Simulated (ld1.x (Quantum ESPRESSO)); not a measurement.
**Rn (Z = 86): one change to a TM potential, before and after**

* Element: radon (Rn)
* Generator: ld1.x (Quantum ESPRESSO) 7.5
* Type: norm-conserving Troullier–Martins (Kleinman–Bylander form)
* Functional: LDA (PZ)
* Relativity: scalar-relativistic
* Frozen core: [Xe] 4f14 5d10
* Valence charge: 8
* Reference configuration: 6s2 6p5 (charge +1)
* Partial waves: 6s (bound): rc 1.55 bohr; 6p (bound): rc 1.50 bohr; 6d channel at -0.15 Ry: rc 1.40 bohr
* Local potential: all-electron potential smoothed inside 1.30 bohr (lloc = -1)
* Core correction: Bessel-smoothed model core inside 0.75 bohr

Change: all radii but the core radius scaled by about 1.37 (s 2.12, p 2.04, d 1.92 bohr); local potential all-electron potential smoothed inside 1.78 bohr (lloc = -1).

Cutoffs: the cutoffs (Ry, on a coarse ladder) from which the occupation-weighted sum of valence levels, in a spherical-Bessel basis at the reference potential, stays within 10 and 1 mRy of its value at 400 Ry; they do not see the model core or the augmentation charge, which bear on the density cutoff. Errors are all-electron minus pseudo energies relative to the spin-unpolarised reference configuration.

Q: What does the change do?

A: The potential gets softer (140 Ry and 200 Ry → 30 Ry and 50 Ry); the bound ghosts move from d, p, s to d, s; of the 8 tests that both files solve, the error grows in 1 and shrinks in 4 by more than 15 % and 0.3 meV (median size 32.0 → 8.9 meV). A larger radius leaves more room for a smooth pseudo-wave, so fewer plane waves are needed.

```tsv
quantity	base	changed
cutoff, loose	140 Ry	30 Ry
cutoff, tight	200 Ry	50 Ry
loose cutoff by channel (10 mRy a level)	s 35 Ry, p 100 Ry	s 25 Ry, p 15 Ry
bound ghosts	s, d, p	d, s
error for 6s2 6p6, meV [ΔE -11.95 eV]	-11	+11
error for 6s2 6p4, meV [ΔE 20.62 eV]	-38	-6.9
error for 6s2 6p3, meV [ΔE 50.61 eV]	-154	-20
error for 6s2 6p5.5, meV [ΔE -7.01 eV]	-1.5	+4.8
error for 6s2 6p2, meV [ΔE 90.56 eV]	-368	-73
error for 6s1 6p6, meV [ΔE 15.09 eV]	-26	-24
error for 6s2 6p5 (spin-polarised), meV [ΔE -0.13 eV]	-1.2	+1.1
error for 6s2 6p4 (spin-polarised), meV [ΔE 20.05 eV]	-41	-5.8
```

 A true bound ghost makes a file unfit for plane-wave use even where its test errors are small: the radial tests pick states by their node count and pass the ghost by.

Time and hardware: two timed runs behind this took 1.9 s of wall time each, on one thread (processor not recorded).
